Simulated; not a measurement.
The program was given this input:
Input:
```yaml
crystal:
  periodic: [false, false, false]
  atoms:
    - {symbol: C, position_ang: [-0.00000000, -0.00000000, -0.47996454]}
    - {symbol: C, position_ang: [0.00000000, 0.00000000, 0.74605881]}
    - {symbol: H, position_ang: [-0.00000000, -0.00000000, -1.59656562]}
basis:
  gaussian:
    orbitals: def2-SVPD
total_charge: -1
magnetization: {spin_polarized: false}
correlation: {method: mp2}
```

Q: Predict the MP2 correlation energy from MP2/def2-SVPD run with an electronic-structure code.

A: -0.2686 Eh

Q: What total energy does MP2/def2-SVPD give?

A: -76.4100 Eh

Q: Estimate the number of basis functions that MP2/def2-SVPD returns for this input.

A: 48

The two carbon 1s orbitals are frozen in the MP2 step.
